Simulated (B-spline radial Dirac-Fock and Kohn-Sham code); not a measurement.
## Form factor and incoherent scattering function of Np

System: the Np atom, [Rn] 5f4 6d3 (an excited configuration).

Model: Dirac-Fock densities. Program: an atomic code on a B-spline grid. f₀ is the Fourier transform of the spherical electron density, S the Waller-Hartree incoherent function, and s = sin θ/λ. The electron scattering factor follows from the Mott-Bethe formula f_e = 0.023934 Å⁻¹·(Z − f₀)/s².

| s (Å⁻¹) | f₀ | S | f_e (Å) |
| --- | --- | --- | --- |
| 0 | 93.000 | 0.000 | – |
| 0.05 | 91.271 | 2.154 | 16.556 |
| 0.1 | 87.358 | 5.760 | 13.504 |
| 0.15 | 82.757 | 9.141 | 10.896 |
| 0.2 | 78.051 | 12.312 | 8.945 |
| 0.25 | 73.520 | 15.292 | 7.460 |
| 0.3 | 69.321 | 18.112 | 6.297 |
| 0.35 | 65.504 | 20.750 | 5.372 |
| 0.4 | 62.048 | 23.172 | 4.630 |
| 0.45 | 58.902 | 25.386 | 4.030 |
| 0.5 | 56.011 | 27.439 | 3.541 |
| 0.6 | 50.837 | 31.255 | 2.803 |
| 0.7 | 46.325 | 34.819 | 2.280 |
| 0.8 | 42.389 | 38.143 | 1.893 |
| 0.9 | 38.958 | 41.222 | 1.597 |
| 1 | 35.952 | 44.042 | 1.365 |
| 1.1 | 33.283 | 46.586 | 1.181 |
| 1.2 | 30.877 | 48.852 | 1.033 |
| 1.4 | 26.664 | 52.692 | 0.810 |
| 1.6 | 23.129 | 55.931 | 0.653 |
| 1.8 | 20.251 | 58.834 | 0.537 |
| 2 | 18.008 | 61.509 | 0.449 |
| 2.5 | 14.506 | 67.383 | 0.301 |
| 3 | 12.443 | 72.043 | 0.214 |
| 3.5 | 10.670 | 75.514 | 0.161 |
| 4 | 9.007 | 78.103 | 0.126 |
| 5 | 6.511 | 81.780 | 0.083 |
| 6 | 5.215 | 84.333 | 0.058 |

f₀ starts at the number of electrons, 93, and has fallen to half at s ≈ 0.70 Å⁻¹. The sum of ⟨r²⟩ over the electrons is 103.1 bohr². It fixes the forward electron scattering factor, f_e(0) = (a₀/3)Σ⟨r²⟩ = 18.186 Å.

Values without a named source are computed, but for edge energies of neutral atoms, which are taken from tables.
